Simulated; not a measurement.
Reaction (ligand exchange at the Si–C bond): `O[SiH2][SiH2]CCl` + silanol → `O[SiH2][SiH2]O[SiH3]` + `CCl`

Program: an electronic-structure code. Geometries: PBE0-D4/def2-TZVP. ΔE: electronic, gas phase. CBS: MP2 limit from def2 TZ/QZ plus the TZ coupled-cluster correction, frozen cores. This one scheme is used for every species. Functionals use def2-TZVPP. B3LYP here is the variant with VWN-RPA as its local correlation; programs differ in this. HSE06 is defined as in plane-wave codes. Each species was taken in one conformer, which may not be the lowest.

```json
{"level": "r2SCAN-D4", "ΔE (kcal/mol)": "-25.7", "difference from CCSD(T)/CBS": "0.0"}
{"level": "BHLYP-D4", "ΔE (kcal/mol)": "-29.0", "difference from CCSD(T)/CBS": "-3.3"}
{"level": "B3LYP", "ΔE (kcal/mol)": "-26.9", "difference from CCSD(T)/CBS": "-1.2"}
{"level": "HSE06", "ΔE (kcal/mol)": "-24.1", "difference from CCSD(T)/CBS": "1.6"}
{"level": "BHLYP", "ΔE (kcal/mol)": "-28.7", "difference from CCSD(T)/CBS": "-3.0"}
{"level": "CAM-B3LYP", "ΔE (kcal/mol)": "-27.6", "difference from CCSD(T)/CBS": "-1.9"}
{"level": "SCS-MP2/def2-TZVPP", "ΔE (kcal/mol)": "-26.8", "difference from CCSD(T)/CBS": "-1.1"}
{"level": "CCSD(T)/def2-TZVPP", "ΔE (kcal/mol)": "-25.7", "difference from CCSD(T)/CBS": "0.0"}
{"level": "MP2/def2-QZVPP", "ΔE (kcal/mol)": "-25.8", "difference from CCSD(T)/CBS": "-0.1"}
{"level": "MP2/CBS(def2)", "ΔE (kcal/mol)": "-25.7", "difference from CCSD(T)/CBS": "0.0"}
{"level": "CCSD(T)/CBS", "ΔE (kcal/mol)": "-25.7", "difference from CCSD(T)/CBS": "0"}
```

**Question.** What do rigid-rotor, harmonic-oscillator terms from PBE0-D4/def2-TZVP frequencies (298.15 K, 1 bar) make of the CCSD(T)/CBS value? (An estimate is asked.)

**Answer.** The calculation gave: ΔZPE = +0.8 kcal/mol, ΔH = -24.9 kcal/mol, ΔS = -5 J/(mol·K), ΔG = -24.6 kcal/mol. Modes under 50 cm⁻¹ make the entropy rough.

Largest T1 diagnostic among the species: 0.012.

In def2-TZVPP, CCSD(T) changes the Hartree–Fock value by +5.2 kcal/mol (the triples alone add +0.8 kcal/mol) and MP2 changes it by +5.3 kcal/mol. At CCSD(T), def2-SVP lies +1.6 kcal/mol from the extrapolated value and def2-TZVPP +0.0 kcal/mol.

CCSD(T)/CBS has its own doubt, a few kJ/mol and more with outer-core shells, so smaller differences from it don't rank the levels.

Wall times of runs on species here (5 to 13 atoms): CCSD(T)/def2-SVP single point (4 runs), 0.4 to 8 s each on 2 to 4 threads; PBE0-D4/def2-TZVPP single point (4 runs), 1 to 4.9 s each on 2 to 4 threads; r2SCAN-D4/def2-TZVPP single point (4 runs), 2 to 7.5 s each on 2 to 4 threads; CCSD(T)/def2-QZVPP single point, 28 s on 2 threads; MP2/def2-QZVPP single point (3 runs), 4.3 to 45 s each on 2 to 4 threads; CCSD(T)/def2-TZVPP single point (4 runs), 3 s to 6 min each on 2 to 4 threads. The processor was Arm Neoverse V1 (where recorded). Some hosts were shared with other jobs. The program was a development build.
